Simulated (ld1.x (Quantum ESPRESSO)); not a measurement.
# terbium (Tb): excitation energies, all-electron against PAW

- Element: terbium (Tb)
- Generator: ld1.x (Quantum ESPRESSO) 7.5
- Type: PAW
- Functional: LDA (PZ)
- Relativity: scalar-relativistic
- Frozen core: [Kr] 4d10
- Valence charge: 19
- Reference configuration: 4f9 5s2 5p6 5d0 6s1.75 6p0 (charge +0.25)
- Partial waves: 5s (bound): rcut 1.70, rcutus 2.05 bohr; 6s (bound): rcut 1.70, rcutus 2.05 bohr; 5p (bound): rcut 2.80, rcutus 3.25 bohr; 6p (bound, empty): rcut 2.80, rcutus 3.25 bohr; 5d (bound, empty): rcut 2.25, rcutus 2.50 bohr; 5d channel at 1.1 Ry: rcut 2.25, rcutus 2.50 bohr; 4f (bound): rcut 0.90, rcutus 1.05 bohr; 4f channel at 0.15 Ry: rcut 0.90, rcutus 1.05 bohr
- Local potential: all-electron potential smoothed inside 2.45 bohr (lloc = -1)
- Core correction: Bessel-smoothed model core inside 0.60 bohr
- Augmentation charge: PSQ, radius 1.00 bohr

Energies are relative to the spin-unpolarised reference configuration 4f9 5s2 5p6 5d0 6s1.75 6p0; without spin polarisation the order of configurations can differ from experiment. Not all tests gave a result: test run stopped at test 5 of 9 (negative rho).

Its overlap operator is not positive definite in a basis up to 400 Ry (lowest eigenvalue s -0.12, p -11.29), so the file is unfit for use: the generalised eigenproblem breaks down once the basis is large enough, and its test numbers describe a broken file.

```csv
valence configuration,charge,ΔE all-electron (eV),error AE − PS (meV)
4f9 5s2 5p6 5d0 6s2 6p0,0,-1.115,+0.6
4f9 5s2 5p6 5d0 6s1 6p0,+1,5.261,-3.0
4f9 5s2 5p6 5d0 6s0 6p0,+2,16.993,-16
4f9 5s2 5p6 5d0 6s1.5 6p0,+0.5,1.428,-0.6
```

Levels in the configuration 4f9 5s2 5p6 5d0 6s2 6p0:

| level | all-electron (eV) | pseudo (eV) |
| --- | --- | --- |
| 4f | -3.235 | -3.234 |
| 5s | -47.618 | -47.616 |
| 5p | -24.943 | -24.940 |
| 6s | -3.857 | -3.857 |

The ghost test of this file was not conclusive.

Time and hardware: the calculation behind this took 2.9 s of wall time on one thread (processor not recorded).
